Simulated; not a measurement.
Gas-phase electronic energies from the program, PBE0-D4/def2-TZVP geometries. CCSD(T)/CBS adds triple-zeta CCSD(T) − MP2 to the extrapolated MP2 energy (def2 sets, frozen cores). DFT in def2-TZVPP. Elements past krypton have def2 core potentials. For Ga, I outer-core shells are correlated without core-valence functions, which leaves a few kJ/mol of doubt a bond. Scalar relativity is left out up to krypton. One conformer a species, not always the lowest.

Consider the redistribution: `[CH3][Ga]([Cl])[I]` + `CO[SiH2]C[SiH3]` → `C[O][Ga]([CH3])[Cl]` + `[SiH3]C[SiH2]I`.

Problem. Is it downhill or uphill in electronic energy at CCSD(T)/CBS, and by how much? (Best estimate.)

Solution. Computed: Uphill: ΔE = +0.84 eV.

Problem. What do these levels give: ωB97X-V, MP2/def2-TZVPP, SCS-MP2/def2-TZVPP, CCSD/def2-TZVPP, CCSD(T)/def2-TZVPP, HF/def2-QZVPP? (Estimate.)

Solution. The calculation gave: ωB97X-V 0.85, MP2/def2-TZVPP 0.84, SCS-MP2/def2-TZVPP 0.86, CCSD/def2-TZVPP 0.88, CCSD(T)/def2-TZVPP 0.85, HF/def2-QZVPP 1.05 eV.

Largest T1 diagnostic among the species: 0.013.

From PBE to PBE0 (25 % exact exchange), in def2-TZVPP and without D4, ΔE moves by +0.07 eV. In def2-TZVPP, CCSD(T) changes the Hartree–Fock value by −0.21 eV (the triples alone add −0.03 eV) and MP2 changes it by −0.22 eV.

Wall-clock times of runs on species here: PBE0-D4/def2-TZVP vibrational analysis (2 runs), 79 s to 4.1 min each. They ran on 2 to 4 threads of AMD EPYC 9R45 (where recorded). Some shared hosts; development build.
